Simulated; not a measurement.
Species: the rubidium ion Rb3+. Configuration: [Ar] 3d10 4s2 4p4. All-electron calculation, Dirac Kohn-Sham, PBE, spin-unpolarised, spherical densities, point nucleus; open shells fill j = l - 1/2 first. Program: a radial shooting solver on a logarithmic mesh with Libxc functionals.

Unscreened Slater integrals over Kohn-Sham orbitals (eV). Large and small components are both included.

F0(4p3/2,4p3/2): 15.483
F2(4p3/2,4p3/2): 8.2046
F0(4p3/2,4p1/2): 15.616
G2(4p3/2,4p1/2): 8.2647
F0(4p3/2,4s1/2): 16.419
G1(4p3/2,4s1/2): 11.069
F0(4p3/2,3d5/2): 20.018
F2(4p3/2,3d5/2): 4.4362
G1(4p3/2,3d5/2): 1.4718
G3(4p3/2,3d5/2): 1.3861
F0(4p1/2,4p1/2): 15.753
F0(4p1/2,4s1/2): 16.584
G1(4p1/2,4s1/2): 11.271
F0(4p1/2,3d5/2): 20.334
G3(4p1/2,3d5/2): 1.4409
F0(4s1/2,4s1/2): 17.586
F0(4s1/2,3d5/2): 22.342
G2(4s1/2,3d5/2): 1.9262
F0(3d5/2,3d5/2): 47.386
F2(3d5/2,3d5/2): 22.920
F4(3d5/2,3d5/2): 14.469

Timing: the run behind this took 0.08 s on one thread (processor not recorded).
